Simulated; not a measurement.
`[F][Mo]([F])([F])(=[S])[Cl]` + `FC1=CB1` → `[F][Mo]([F])([F])([F])=[S]` + `ClC1=CB1` at 400 K and 1 bar (redistribution).

Isolated molecules relaxed with PBE0-D4/def2-TZVP; ΔE leaves out vibrations. CCSD(T)/CBS is the MP2 limit (def2-TZVPP, def2-QZVPP) plus CCSD(T) − MP2 in def2-TZVPP, frozen cores. def2 core potentials past Kr. For Mo outer-core shells are correlated without core-valence functions, which leaves a few kJ/mol of doubt a bond.

```
                      species  CCSD(T)/CBS energy (Eh)  H − E (kJ/mol)  S (J/(mol·K))
`[F][Mo]([F])([F])(=[S])[Cl]`              -1225.24239            61.0          401.2
                    `FC1=CB1`               -201.81378           111.4          285.8
 `[F][Mo]([F])([F])([F])=[S]`               -865.25662            62.3          376.8
                   `ClC1=CB1`               -561.81153           108.6          298.6
```

H − E and S are ideal-gas, rigid-rotor, harmonic terms from PBE0-D4/def2-TZVP. 1 Eh = 2625.50 kJ/mol, R = 8.31446 J/(mol·K).

Question: By hand: ΔE, ΔH, ΔS and ΔG.

Answer: ΔE = (-865.25662) + (-561.81153) − (-1225.24239) − (-201.81378) = -0.01198 Eh = -31.5 kJ/mol. Δ(H − E) = 62.3 + 108.6 − 61.0 − 111.4 = -1.5, so ΔH = -33.0 kJ/mol. ΔS = 376.8 + 298.6 − 401.2 − 285.8 = -11.6 J/(mol·K). ΔG = -33.0 − 400 × (-11.6)/1000 = -28.4 kJ/mol.

Question: By hand: the equilibrium constant, and the temperature at which ΔG would vanish if ΔH and ΔS stayed fixed.

Answer: log₁₀ K = −ΔG/(RT ln 10) = 3.7. ΔG = 0 at ΔH/ΔS = 2845 K, far beyond where these terms or the molecules hold.

The number of gas molecules stays the same, so ΔS is small and ΔH decides. A doubt of 5 kJ/mol in ΔE shifts log₁₀ K by 0.7 here. These are equilibria of isolated gas molecules and say nothing of rates. Largest T1 diagnostic: 0.024 (customary marks: 0.02 for closed shells, 0.045 for open ones).

Wall times of runs on species here (6 atoms): PBE0-D4/def2-TZVPP single point (4 runs), 0.7 to 2.8 s each; MP2/def2-QZVPP single point (4 runs), 3.1 to 16 s each; PBE0-D4/def2-TZVP relaxation (4 runs), 4.6 to 20 s each; CCSD(T)/def2-TZVPP single point (4 runs), 6.5 s to 2.9 min each; PBE0-D4/def2-TZVP vibrational analysis (4 runs), 20 to 87 s each. They ran on 2 to 4 threads of various AMD EPYC, Arm Neoverse and Intel Xeon processors. The hosts were shared with other jobs. The program was a development build.
